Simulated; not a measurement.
## Reading a saddle point

A first-order saddle point of C₂H₁₄AlNOSi₂, singlet, PBE0-D4/def2-TZVP, with one imaginary mode of 1211i cm⁻¹:

```
21
angstrom
Al 0.4314 0.5835 -0.3553
C 0.9233 1.5472 1.4701
C 1.9856 0.2912 -1.4826
N -0.7231 -0.8032 -0.0907
Si -2.3352 -0.6312 0.4748
Si -0.1399 -2.4106 -0.3487
H 0.0088 2.1330 0.4505
O -0.5003 2.1753 -0.6214
H 0.2625 1.8662 2.2819
H 1.2849 0.5604 1.7986
H 1.7944 2.2053 1.4498
H 1.6970 -0.0823 -2.4703
H 2.6780 -0.4392 -1.0536
H 2.5442 1.2190 -1.6355
H -2.5071 -1.0093 1.9045
H -2.7521 0.8016 0.3562
H -3.2982 -1.4370 -0.3241
H -0.0950 -2.7841 -1.7894
H 1.2373 -2.5660 0.2007
H -1.0344 -3.3788 0.3492
H -1.4619 2.1590 -0.5650
```

Basis: def2-TZVPP and def2-QZVPP; cores frozen in the correlated methods. Extrapolation: Hartree–Fock as exp(−7.88 √X), correlation as X^−2.97.

Which contacts change along the imaginary mode, and what lies on either side? (Judge from chemistry; the calculation decides.)

Computed: The step is C₂H₁₂AlNSi₂ ([CH3][Al]([CH3])[N]([SiH3])[SiH3]) + H₂O → CH₁₀AlNOSi₂ ([CH3][Al]([OH])[N]([SiH3])[SiH3]) + CH₄, with the molecules in contact on both sides. Shortening one way: Al1–O8, C2–H7; lengthening the same way: Al1–C2, H7–O8.
| pair | one side (Å) | saddle (Å) | other side (Å) |
| --- | --- | --- | --- |
| Al1–O8 | 2.02 | 1.86 | 1.70 |
| C2–H7 | 3.01 | 1.49 | 1.09 |
| Al1–C2 | 1.97 | 2.12 | 3.12 |
| H7–O8 | 0.96 | 1.19 | 2.74 |

Which side is lower, and how far does the saddle lie above each? (To be estimated.)

Computed: The side with Al1–O8, C2–H7 short is lower by 18.39 kcal/mol; the saddle lies 37.29 kcal/mol above it and 18.90 kcal/mol above the other (CCSD(T) at an estimated basis limit (MP2 extrapolated from triple and quadruple zeta, plus CCSD(T) − MP2 in triple zeta); electronic energies).

The T1 diagnostic stays at or below 0.012.

The step is the kind of ligand exchange by which a precursor binds to a hydroxyl group, or is hydrolysed, in atomic layer deposition of oxides. Here a small cluster stands in for the surface site.

Labels in which every atom is bracketed show which atoms are joined, not bond orders.

For scale, one of the runs: CCSD(T)/def2-TZVPP, 446 basis functions, launched by `dft run in.yaml --threads 4 --pin off --events-out ev --progress --plain --max-ram 46080MiB --backend cuda --devices 0, --max-vram 37GiB`. Hardware: 4 CPU threads of an AMD EPYC 7R13 and a share of one NVIDIA H100, shared host. Wall time 41 s; peak host memory 0.93 GiB.
